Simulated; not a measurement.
`Cl[SiH2]C[SiH2]Cl` + PH₃ → `P[SiH2]Cl` + `C[SiH2]Cl` at 400 K and 1 bar (ligand exchange at the Si–C bond).

Program: an electronic-structure code. Geometries: PBE0-D4/def2-TZVP. ΔE: electronic, gas phase. CCSD(T)/CBS is the MP2 limit (def2-TZVPP, def2-QZVPP) plus CCSD(T) − MP2 in def2-TZVPP, frozen cores. This one scheme is used for every species. Each species was taken in one conformer, which may not be the lowest.

```tsv
species	CCSD(T)/CBS energy (Eh)	H − E (kJ/mol)	S (J/(mol·K))
`Cl[SiH2]C[SiH2]Cl`	-1539.49372	208.1	425.8
PH₃	-342.72256	77.1	221.7
`P[SiH2]Cl`	-1092.24436	121.1	339.6
`C[SiH2]Cl`	-789.97638	169.2	322.9
```

H − E and S are ideal-gas, rigid-rotor, harmonic terms from PBE0-D4/def2-TZVP, for one conformer and one mirror image of each species. 1 Eh = 2625.50 kJ/mol, R = 8.31446 J/(mol·K).

Task: By hand: ΔE, ΔH, ΔS and ΔG.

Result: ΔE = (-1092.24436) + (-789.97638) − (-1539.49372) − (-342.72256) = -0.00446 Eh = -11.7 kJ/mol. Δ(H − E) = 121.1 + 169.2 − 208.1 − 77.1 = 5.1, so ΔH = -6.6 kJ/mol. ΔS = 339.6 + 322.9 − 425.8 − 221.7 = 15.0 J/(mol·K). ΔG = -6.6 − 400 × (15.0)/1000 = -12.6 kJ/mol.

Task: By hand: the equilibrium constant, and the temperature at which ΔG would vanish if ΔH and ΔS stayed fixed.

Result: log₁₀ K = −ΔG/(RT ln 10) = 1.6. ΔH and −TΔS have one sign here, so there is no such temperature.

TΔS isn't small against ΔH here. A doubt of 5 kJ/mol in ΔE shifts log₁₀ K by 0.7 here. Other conformers and mirror images would add mixing entropy, several J/(mol·K) or more a flexible species. Modes under 60 cm⁻¹, often nearly free rotors, make the harmonic entropy too high. These are equilibria of isolated gas molecules and say nothing of rates. Largest T1 diagnostic: 0.013 (customary marks: 0.02 for closed shells, 0.045 for open ones).

Wall-clock times of runs on species here (4 to 11 atoms): PBE0-D4/def2-TZVPP single point (4 runs), 0.65 to 13 s each on 2 threads; PBE0-D4/def2-TZVP vibrational analysis (4 runs), 8.5 to 90 s each on 2 threads, plus one NVIDIA H100 GPU for one of the runs. The processor was Arm Neoverse V1 (where recorded). Some hosts and some GPUs were shared with other jobs. The program was a development build.
